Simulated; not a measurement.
Two structures of CH$_{8}$F$_{2}$OSi$_{2}$, singlet, reached by relaxing down either side of one saddle point (PBE0-D4/def2-TZVP). Energies are electronic, without zero-point energy. Computed with an electronic-structure code (basis: def2-TZVPP and def2-QZVPP); correlated methods freeze the cores. Extrapolation: Hartree–Fock as exp(−7.88 √X), correlation as X^−2.97. First:

```
14
angstrom
Si -0.4150 -0.0433 -0.8823
Si 0.9908 -1.2696 0.5372
F -1.0456 -1.0432 -1.9581
F -1.6842 0.5578 -0.0915
C 0.3837 1.3606 -1.7808
H -0.9860 0.3168 3.2417
O -1.1657 -0.3414 2.5672
H 1.6338 -0.3815 1.5372
H 0.3059 -2.4192 1.1700
H 2.0658 -1.7876 -0.3605
H -0.3377 1.8511 -2.4395
H 1.2181 1.0022 -2.3884
H 0.7691 2.1019 -1.0765
H -1.7330 0.0954 1.9242
```

Second:

```tsv
atom	x (Å)	y (Å)	z (Å)
Si1	-1.4528	0.5108	-0.4673
Si2	1.8060	-1.6618	0.9916
F3	-1.0879	-1.0388	-0.4322
F4	-2.7702	0.5853	-1.3534
C5	-0.0978	1.4913	-1.2104
H6	1.1350	-0.5005	1.6301
O7	-1.7610	1.0388	1.0328
H8	3.1173	-1.8851	1.6545
H9	0.9653	-2.8743	1.1386
H10	2.0336	-1.3714	-0.4465
H11	0.1347	1.1265	-2.2127
H12	0.8037	1.4196	-0.5992
H13	-0.3823	2.5429	-1.2824
H14	-2.4434	0.6169	1.5565
```

Task: Which bonds change from the first to the second?

Result: CH₆F₂Si₂ ([CH3][Si]([F])([F])[SiH3]) + H₂O → CH₄F₂OSi ([CH3][Si]([OH])([F])[F]) + SiH₄; bonds formed: Si1–O7, Si2–H6; bonds broken: Si1–Si2, H6–O7.

Task: Give the saddle point's structure and its height above each. (Judge from chemistry; the value comes from the calculation.)

Result: Computed: 1.745 eV above the first and 3.042 eV above the second (CCSD(T) at an estimated basis limit (MP2 extrapolated from triple and quadruple zeta, plus CCSD(T) − MP2 in triple zeta)).
Si1  (-0.969, 0.077, -0.431)
Si2  (1.226, -1.228, 0.725)
F3  (-1.332, -1.299, -1.131)
F4  (-2.321, 0.917, -0.735)
C5  (0.288, 1.195, -1.199)
H6  (-0.457, -0.303, 1.572)
O7  (-1.418, 0.059, 1.315)
H8  (2.380, -0.334, 1.070)
H9  (1.287, -2.367, 1.697)
H10  (1.575, -1.820, -0.603)
H11  (-0.154, 1.702, -2.061)
H12  (1.183, 0.655, -1.508)
H13  (0.590, 1.955, -0.473)
H14  (-1.877, 0.791, 1.760)
(Å)

The T1 diagnostic stays at or below 0.013.

Labels in which every atom is bracketed show which atoms are joined, not bond orders.

For scale, one of the runs: CCSD(T)/def2-TZVPP, 320 basis functions, launched by `dft run in.yaml --threads 4 --pin off --events-out ev --progress --plain --max-ram 41984MiB --backend cuda --devices 0, --max-vram 37GiB`. The run took 4.5 s on 4 CPU threads of an AMD EPYC 7R13 and a share of one NVIDIA H100 (shared host), with 0.86 GiB of host memory at its peak.
